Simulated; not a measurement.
# Counterpoise correction, worked out

The pair of C2H4O2 (SMILES CC(=O)O, atoms 1–8) and C4H10 (SMILES CC(C)C, atoms 9–22), both closed shells, in one local arrangement (a lower one may exist), relaxed at PBE0-D4/def2-TZVP:

```
22
angstrom
C 0.1091 -0.5684 -3.9021
C 0.2122 0.1036 -2.5702
O 1.2299 0.3066 -1.9646
O -0.9942 0.4679 -2.1036
H -0.5143 -1.4606 -3.8166
H -0.3769 0.0990 -4.6162
H 1.1013 -0.8373 -4.2541
H -0.8501 0.8879 -1.2420
C 1.3809 -0.3850 1.6926
C -0.0957 -0.1430 1.4199
C -0.3536 1.3297 1.1313
C -0.9623 -0.6299 2.5715
H 1.5783 -1.4414 1.8921
H 1.9902 -0.0815 0.8385
H 1.7102 0.1855 2.5674
H -0.3664 -0.7211 0.5269
H -0.1379 1.9403 2.0138
H -1.4012 1.5139 0.8674
H 0.2929 1.6948 0.3269
H -2.0254 -0.4765 2.3670
H -0.7195 -0.0893 3.4921
H -0.8072 -1.6949 2.7620
```

Program: an electronic-structure code. Basis: def2-TZVPPD. Cores are frozen in the correlated methods.

CCSD(T) total energies in eV:

| system | geometry | basis functions | energy |
| --- | --- | --- | --- |
| pair | pair | all | -10528.95277 |
| C2H4O2 | as in the pair | all (partner as ghosts) | -6225.04035 |
| C4H10 | as in the pair | all (partner as ghosts) | -4303.80774 |
| C2H4O2 | as in the pair | its own | -6225.01460 |
| C4H10 | as in the pair | its own | -4303.79367 |
| C2H4O2 | free (PBE0-D4 minimum) | its own | -6225.01552 |
| C4H10 | free (PBE0-D4 minimum) | its own | -4303.79776 |

Problem. Work out the interaction energy with and without the counterpoise correction, the superposition error, and the binding energy from the relaxed fragments.

Solution. Without correction: -10528.95277 − (-6225.01460) − (-4303.79367) = -0.14450 eV.
With correction (each fragment in the whole basis): -10528.95277 − (-6225.04035) − (-4303.80774) = -0.10468 eV = -2.41 kcal/mol.
The superposition error is the difference, 0.03982 eV, 28 % of the uncorrected value: each fragment borrows its partner's functions.
Deformation from the free shapes: 0.00092 eV for C2H4O2 and 0.00409 eV for C4H10.
Binding energy from relaxed fragments: -0.10468 + 0.00092 + 0.00409 = -0.09967 eV = -2.30 kcal/mol (electronic, without zero-point energy; negative means bound). For comparison, the corrected interaction energy by CCSD(T) at an estimated basis limit (MP2 extrapolated from triple and quadruple zeta, plus CCSD(T) − MP2 in triple zeta) is -0.118 eV; triple zeta with the correction binds less.

The T1 diagnostic stays at or below 0.015.

For scale, one of the runs: CCSD(T)/def2-TZVPPD, 540 basis functions (an equivalent command: `dft run in.yaml --threads 6 --backend cuda`). Hardware: 6 CPU threads and a share of one NVIDIA H100, shared host. Wall time 43 s; peak host memory 3.3 GiB.
